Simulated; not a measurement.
Input (BHLYP/def2-TZVPD):

Input:
```yaml
crystal:
  periodic: [false, false, false]
  atoms:
    - {symbol: F, position_ang: [1.00312475, -0.21259832, 1.66046507]}
    - {symbol: C, position_ang: [0.82365139, -0.30798279, 0.44756352]}
    - {symbol: C, position_ang: [-0.29770210, 0.08564303, -0.33800353]}
    - {symbol: F, position_ang: [-0.23531034, 1.15498915, -1.00873377]}
    - {symbol: F, position_ang: [-1.11844727, -0.79416432, -0.72477130]}
basis:
  gaussian:
    orbitals: def2-TZVPD
hamiltonian:
  xc: {name: BHLYP}
total_charge: 1
output: {forces: true}
```

Output:

```
WARN dft: RAYON_NUM_THREADS=1 ignored (pool sized by the plan → 1); use --threads N
Functional definition: BHLYP
integrals: 0.09 GiB planned
1115 factors; their error is unknown
mean field: 0.90 GiB planned
mean field evaluation 1: about -10205.9214 eV, gradient 5.9e1 eV
mean field evaluation 2: about -10203.0506 eV, gradient 7.4e1 eV
mean field evaluation 4: about -10210.4305 eV, gradient 1.9e0 eV
mean field evaluation 8: about -10210.4390 eV, gradient 2.8e-2 eV
mean field evaluation 16: about -10210.5027 eV, gradient 8.8e-5 eV
mean field -10210.50269955 eV, -375.2290532811 hartree, gradient 2.8e-5 eV, S^2 0.000000; 0 other end points of the search recorded, 0 dependent functions left out
the calculation of the forces begins
reference -10210.50284421 eV, -375.2290585972 hartree; 19, 19 occupied and 175, 175 virtual orbitals, 1115 factors
Total energy: -10210.50284421 eV, -375.2290585972 hartree
Atom 0 at     1.003125    -0.212598     1.660465 Å, force    -0.213597    -0.044546    -0.970068 eV/Å
Atom 1 at     0.823651    -0.307983     0.447564 Å, force    -0.032154     0.126901     0.771062 eV/Å
Atom 2 at    -0.297702     0.085643    -0.338004 Å, force    -0.392536     0.056094    -0.835770 eV/Å
Atom 3 at    -0.235310     1.154989    -1.008734 Å, force    -0.130874    -1.062450     0.662086 eV/Å
Atom 4 at    -1.118447    -0.794164    -0.724771 Å, force     0.769162     0.924001     0.372690 eV/Å
Dipole moment:     0.102115    -0.017421     0.198005 e Å
```
